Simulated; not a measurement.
Reactions of CH3ClGeO, SMILES `O=[CH][GeH2][Cl]`.

Gas-phase electronic energies from the program, PBE0-D4/def2-TZVP geometries. CCSD(T)/CBS adds triple-zeta CCSD(T) − MP2 to the extrapolated MP2 energy (def2 sets, frozen cores). This one scheme is used for every species. Double bonds are as drawn, so ΔE can hold a change between cis and trans. For Ge outer-core shells are correlated without core-valence functions, which leaves a few kJ/mol of doubt a bond. Scalar relativity is left out up to krypton. Each species was taken in one conformer, which may not be the lowest. Close contacts that the SMILES don't draw, and that count in the energies: O···B 1.68 Å in `BCO`.

```tsv
reaction	HF/CBS(def2) (kJ/mol)
`O=[CH][GeH2][Cl]` + `BCO` → `B[CH2][GeH2][Cl]` + `O=CO`	-197
`O=[CH][GeH2][Cl]` + `OC[SiH2]Cl` → `O=COC[SiH2]Cl` + `[Cl][GeH3]`	-81
`O=[CH][GeH2][Cl]` + CH₄ → `[CH3][GeH2][CH]=O` + HCl	104
`O=[CH][GeH2][Cl]` + `F[Si](F)(S)Cl` → `F[Si](F)(Cl)[S][GeH2][Cl]` + `C=O`	-73
`O=[CH][GeH2][Cl]` + `C/N=C\N` → `N/C=N\CC=O` + `[Cl][GeH3]`	-28
`O=[CH][GeH2][Cl]` + H₂S → `[SH][GeH2][Cl]` + `C=O`	-77
`O=[CH][GeH2][Cl]` + `N[SiH](F)Cl` → `F[SiH](Cl)[NH][GeH2][Cl]` + `C=O`	-50
`O=[CH][GeH2][Cl]` + CH₃NH₂ → `C[NH][GeH2][Cl]` + `C=O`	-48
`O=[CH][GeH2][Cl]` + H–F → `[F][GeH2][Cl]` + `C=O`	-111
```

Problem. Give the CCSD(T)/CBS values in the same order. (Estimate.)

Solution. The calculation gave: -171, -67, 85, -76, -25, -70, -46, -44, -77 kJ/mol.

Largest T1 diagnostic: 0.016, for `O=CO`.

Wall-clock times of runs on species here (2 to 12 atoms): PBE0-D4/def2-TZVP relaxation (23 runs), 0.6 to 86 s each on 2 to 4 threads, plus one NVIDIA H100 GPU for 2 of the runs; PBE0-D4/def2-TZVP vibrational analysis (19 runs), 1.2 s to 11 min each on 2 to 4 threads. They ran on various AMD EPYC, Arm Neoverse and Intel Xeon processors (where recorded). Some hosts and some GPUs were shared, so the times are rough. The program was a development build.
